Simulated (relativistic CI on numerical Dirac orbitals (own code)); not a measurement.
## Magnetism of Pa3+, 5f2, in a crystal field

Calculated by Dirac-Coulomb-Breit CI, KLI orbitals optimised for each configuration, model QED, valence Slater integrals scaled by 0.8, one configuration in a parametric crystal field (own radial code).

Field parameters in Wybourne normalisation; cubic f-shell fields have B⁴₄ = √(5/14) B⁴₀ and B⁶₄ = −√(7/2) B⁶₀. The field is a parameter set, without covalency.

S is read from ⟨S²⟩ = S(S + 1).

Powder χT (cm³ K mol⁻¹) by Van Vleck's formula, with temperature-independent terms:

```
                                                                                                               Field     2 K     5 K   10 K   20 K   50 K  100 K  200 K  300 K
C2v, B20 = -1960, B22 = -790, B40 = 2210, B42 = 640, B44 = 600, B60 = -420, B62 = -900, B64 = -360, B66 = -1090 cm⁻¹  0.0766   0.192  0.382  0.714   1.14   1.31   1.43    1.5
    C2v, B20 = 420, B22 = -450, B40 = -1150, B42 = 1050, B44 = 400, B60 = 470, B62 = -250, B64 = 370, B66 = 960 cm⁻¹  0.0392  0.0981  0.196  0.388  0.813   1.18   1.46   1.56
                                                               D3h, B20 = 2720, B40 = 130, B60 = 290, B66 = 350 cm⁻¹     1.3    1.31   1.31   1.32   1.35   1.39   1.48   1.54
                                                             D3h, B20 = -810, B40 = -400, B60 = -60, B66 = 1630 cm⁻¹  0.0977   0.244  0.485  0.857   1.26   1.43   1.56   1.61
                                                                                   Oh, B40 = -1750, B60 = -1940 cm⁻¹  0.0294  0.0735  0.147  0.305  0.734   1.08   1.34   1.44
                                                                                    Oh, B40 = -6410, B60 = 1540 cm⁻¹    1.04    1.04   1.04   1.05   1.07    1.1   1.17   1.24
```

(1) For C2v, B20 = -1960, B22 = -790, B40 = 2210, B42 = 640, B44 = 600, B60 = -420, B62 = -900, B64 = -360, B66 = -1090 cm⁻¹: what effective moment follows at 300 K?

Results:

(1) μ_eff = √(8χT) = 3.47 μB. The LS value g√(J(J + 1)) of the free ion's 3H_4 level is 3.58 μB.
